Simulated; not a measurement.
Task: Predict a relaxed structure of [CpRu(CO)2]2 bridged (C₁₄H₁₀O₄Ru₂), charge 0, singlet, at PBE-D4/def2-SVP.

Result: 
```xyz
30

Ru    1.129   -0.519    0.546
C     0.396   -0.606    2.237
O    -0.042   -0.674    3.320
C     0.499    1.392    0.290
O     0.894    2.491    0.519
Ru   -1.130    0.518   -0.546
C    -0.395    0.608   -2.236
O     0.043    0.677   -3.319
C    -0.499   -1.394   -0.291
O    -0.893   -2.493   -0.522
C     2.627   -0.770   -1.211
C     2.462   -2.046   -0.571
C     2.886   -1.916    0.786
C     3.351   -0.553    0.980
C     3.204    0.138   -0.259
C    -3.338    0.628   -1.016
C    -3.228   -0.144    0.179
C    -2.654    0.692    1.198
C    -2.455    2.002    0.642
C    -2.855    1.967   -0.727
H     2.380   -0.536   -2.254
H     2.040   -2.948   -1.030
H     2.896   -2.712    1.540
H     3.769   -0.142    1.907
H     3.445    1.193   -0.438
H    -3.745    0.284   -1.974
H    -3.491   -1.203    0.287
H    -2.431    0.389    2.228
H    -2.025    2.865    1.165
H    -2.836    2.809   -1.429
```
 This is one stationary point.

In the def2 sets Ru takes a core potential; there is no spin–orbit coupling. The restricted singlet is unstable towards broken spin symmetry in Hartree–Fock (as tested in another run); at PBE-D4/def2-SVP this wasn't settled.

Timing: the PBE-D4/def2-SVP relaxation behind this (30 atoms in its input) took 17 s (wall time) on one NVIDIA H100 GPU, with 2 threads of AMD EPYC 7R13. Command: `dft run in.yaml --threads 2 --pin off --events-out ev --progress --plain --max-ram 31744MiB --backend cuda --devices 0, --max-vram 18GiB`. The host and GPU were shared, and the program was a development build.
